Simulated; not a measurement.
`N[SiH2][GeH2][NH2]` + `C[SiH2]N` → `C[SiH](N)[GeH2][NH2]` + `N[SiH3]`  (formal exchange of groups at a Ge–Si bond)

Gas-phase electronic energies from the program, PBE0-D4/def2-TZVP geometries. CCSD(T)/CBS adds triple-zeta CCSD(T) − MP2 to the extrapolated MP2 energy (def2 sets, frozen cores). This one scheme is used for every species. Functionals use def2-TZVPP. B3LYP here is the variant with VWN-RPA as its local correlation; programs differ in this. For Ge outer-core shells are correlated without core-valence functions, which leaves a few kJ/mol of doubt a bond. Scalar relativity is left out up to krypton. Each species was taken in one conformer, which may not be the lowest.

`N[SiH2][GeH2][NH2]`:

```xyz
12

N     0.259   -0.073    2.005
Si    1.189    0.138    0.563
Ge   -0.358    0.584   -1.205
N    -1.567   -0.795   -1.483
H     0.684   -0.519    2.803
H    -0.353    0.670    2.305
H     2.241    1.202    0.623
H     1.894   -1.150    0.317
H     0.354    0.812   -2.553
H    -1.201    1.833   -0.869
H    -2.016   -1.087   -0.623
H    -1.126   -1.614   -1.882
```

`C[SiH2]N`:

```xyz
10

C    -0.692    0.808    0.909
Si   -0.284   -0.545   -0.318
N     1.316   -0.547   -0.950
H    -1.729    0.719    1.247
H    -0.567    1.797    0.461
H    -0.045    0.751    1.789
H    -1.208   -0.420   -1.479
H    -0.488   -1.861    0.349
H     1.603    0.141   -1.626
H     2.093   -0.844   -0.382
```

`C[SiH](N)[GeH2][NH2]`:

Z-matrix (Å, degrees):
```
C
Si 1 1.869
H 1 1.094 2 110.7
H 1 1.092 2 111.1 3 120.2
H 1 1.093 2 110.6 3 -119.2
N 2 1.722 1 111.2 3 -61.7
Ge 2 2.390 1 113.6 3 -174.9
H 2 1.498 1 106.9 3 64.2
H 6 1.010 2 117.1 1 -147.6
H 6 1.007 2 121.9 1 68.4
N 7 1.863 2 103.5 1 117.7
H 7 1.553 2 113.8 1 -5.0
H 7 1.541 2 114.6 1 -128.6
H 11 1.012 7 113.3 2 167.6
H 11 1.012 7 112.6 2 -69.8
```

`N[SiH3]`:

Z-matrix (Å, degrees):
```
Si
N 1 1.720
H 1 1.486 2 107.9
H 1 1.494 2 116.0 3 -120.3
H 1 1.486 2 107.9 3 119.4
H 2 1.007 1 119.6 3 -168.6
H 2 1.007 1 119.6 3 49.2
```

```json
{"level": "PBE0-D4", "ΔE (kJ/mol)": "-4.6", "difference from CCSD(T)/CBS": "0.9"}
{"level": "B3LYP-D4", "ΔE (kJ/mol)": "-5.6", "difference from CCSD(T)/CBS": "-0.1"}
{"level": "ωB97X-V", "ΔE (kJ/mol)": "-5.3", "difference from CCSD(T)/CBS": "0.2"}
{"level": "ωB97M-V", "ΔE (kJ/mol)": "-6.0", "difference from CCSD(T)/CBS": "-0.5"}
{"level": "B2PLYP", "ΔE (kJ/mol)": "-3.3", "difference from CCSD(T)/CBS": "2.2"}
{"level": "PBE", "ΔE (kJ/mol)": "-1.3", "difference from CCSD(T)/CBS": "4.2"}
{"level": "r2SCAN", "ΔE (kJ/mol)": "-3.0", "difference from CCSD(T)/CBS": "2.5"}
{"level": "PBE0", "ΔE (kJ/mol)": "-2.0", "difference from CCSD(T)/CBS": "3.5"}
{"level": "B3LYP", "ΔE (kJ/mol)": "-0.9", "difference from CCSD(T)/CBS": "4.6"}
{"level": "MP2/def2-TZVPP", "ΔE (kJ/mol)": "-7.2", "difference from CCSD(T)/CBS": "-1.7"}
{"level": "SCS-MP2/def2-TZVPP", "ΔE (kJ/mol)": "-5.6", "difference from CCSD(T)/CBS": "-0.1"}
{"level": "CCSD(T)/def2-TZVPP", "ΔE (kJ/mol)": "-5.7", "difference from CCSD(T)/CBS": "-0.2"}
{"level": "HF/def2-QZVPP", "ΔE (kJ/mol)": "1.2", "difference from CCSD(T)/CBS": "6.7"}
{"level": "SCS-MP2/def2-QZVPP", "ΔE (kJ/mol)": "-5.1", "difference from CCSD(T)/CBS": "0.4"}
{"level": "HF/CBS(def2)", "ΔE (kJ/mol)": "1.4", "difference from CCSD(T)/CBS": "6.9"}
{"level": "MP2/CBS(def2)", "ΔE (kJ/mol)": "-6.9", "difference from CCSD(T)/CBS": "-1.4"}
{"level": "CCSD(T)/CBS", "ΔE (kJ/mol)": "-5.5", "difference from CCSD(T)/CBS": "0"}
```

Largest T1 diagnostic among the species: 0.011.

In def2-TZVPP, CCSD(T) changes the Hartree–Fock value by −6.1 kJ/mol (the triples alone add −0.9 kJ/mol) and MP2 changes it by −7.6 kJ/mol. The D4 term adds −4.8 kJ/mol with B3LYP and −2.6 kJ/mol with PBE0; it sums over pairs of atoms, weighted by their polarisabilities, and B3LYP, whose exchange is more repulsive, gets the larger term.

CCSD(T)/CBS has its own doubt, a few kJ/mol and more with outer-core shells, so smaller differences from it don't rank the levels.

Wall-clock times of runs on species here (7 to 15 atoms): PBE0-D4/def2-TZVPP single point (4 runs), 0.6 to 3.5 s each on 2 to 4 threads, plus one NVIDIA H100 GPU for one of the runs; B97M-V/def2-TZVPP single point (2 runs), 2 to 10 s each on 2 to 4 threads; wB97M-V/def2-TZVPP single point (4 runs), 2.3 to 11 s each on 2 to 4 threads, plus one NVIDIA H100 GPU for one of the runs; MP2/def2-QZVPP single point (3 runs), 8.5 to 23 s each on 2 to 4 threads, plus one NVIDIA H100 GPU for one of the runs; PBE0-D4/def2-TZVP relaxation (4 runs), 4 to 73 s each on 2 to 4 threads, plus one NVIDIA H100 GPU for one of the runs; PBE0-D4/def2-TZVP vibrational analysis (2 runs), 15 to 96 s each on 2 to 4 threads. They ran on AMD EPYC 7R13 or Arm Neoverse V2 (where recorded). Some hosts and some GPUs were shared with other jobs. The program was a development build.
